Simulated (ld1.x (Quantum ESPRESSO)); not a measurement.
Scattering properties, RRKJ potential for mendelevium

```
Element                 : mendelevium (Md)
Generator               : ld1.x (Quantum ESPRESSO) 7.5
Type                    : norm-conserving RRKJ (Kleinman–Bylander form)
Functional              : PBEsol
Relativity              : scalar-relativistic
Frozen core             : [Xe] 4f14 5d10
Valence charge          : 23
Reference configuration : 5f13 6s2 6p6 6d0 7s1.5 7p0.5
Partial waves           : 6p (bound): rc 2.70 bohr; 6d (bound, empty): rc 3.05 bohr; 5f (bound): rc 1.45 bohr; 6s (bound): rc 1.15 bohr
Local potential         : the s channel
Core correction         : a·sin(br)/r model core inside 0.95 bohr
```

Occupied shells without a wave of their own: 7p, 7s. They enter only through the test configuration that unscreens the potential, and ld1.x also counts them in the model core charge.

The phase is arctan(r·u′/u) with u = r·R(r), unwrapped; energies in Ry, scanned from -7 to 5 Ry. A pole is an energy at which the radial function vanishes at the test radius. The pseudo phase is shifted by a multiple of π to meet the all-electron one at the reference energy, and phase errors are pseudo minus all-electron; the curves can meet again beyond the range given. Levels narrower than the energy grid can be missing from the lists of poles.

```tsv
channel	radius (bohr)	reference energy (Ry)	poles, all-electron	poles, pseudo	unbroken range about the reference energy with phases within 0.05 rad	phase error 1 Ry above the reference energy (rad)
s	3.29	-4.64	-4.64, 1.08	-4.64, 1.03	below 2.9	-0.000
p	3.29	-1.94	-1.88, 2.65	-1.88, 2.40	below 0.2	-0.002
d	3.29	-0.08	0.57, 5.00	0.57, 4.93	the whole range	+0.001
f	3.29	-0.47	-0.45, 3.08	-0.45, 3.13	below 4.7	+0.002
```

ld1.x takes every shell without a wave as core, so the model core holds the 7p, 7s electrons as well and exchange and correlation see them twice. This cancels in the reference configuration, but the file is broken for other ones, and its errors say nothing about a proper core correction.

Phases in the p channel:

| E (Ry) | all-electron | pseudo |
| --- | --- | --- |
| -7.00 | 1.451 | 1.451 |
| -6.48 | 1.446 | 1.446 |
| -5.96 | 1.440 | 1.440 |
| -5.44 | 1.433 | 1.433 |
| -4.92 | 1.425 | 1.425 |
| -4.40 | 1.415 | 1.415 |
| -3.88 | 1.403 | 1.403 |
| -3.36 | 1.385 | 1.385 |
| -2.84 | 1.359 | 1.359 |
| -2.32 | 1.290 | 1.290 |
| -1.80 | -1.663 | -1.663 |
| -1.28 | -1.803 | -1.804 |
| -0.76 | -1.889 | -1.891 |
| -0.24 | -2.044 | -2.056 |
| 0.28 | -2.540 | -2.618 |
| 0.80 | -3.922 | -4.034 |
| 1.32 | -4.440 | -4.483 |
| 1.84 | -4.600 | -4.629 |
| 2.36 | -4.680 | -4.707 |
| 2.88 | -4.735 | -4.767 |
| 3.40 | -4.783 | -4.829 |
| 3.92 | -4.837 | -4.918 |
| 4.44 | -4.914 | -5.128 |
| 4.96 | -5.074 | -6.233 |

Timing: the calculation behind this took 3.4 s of wall time on one thread (processor not recorded).
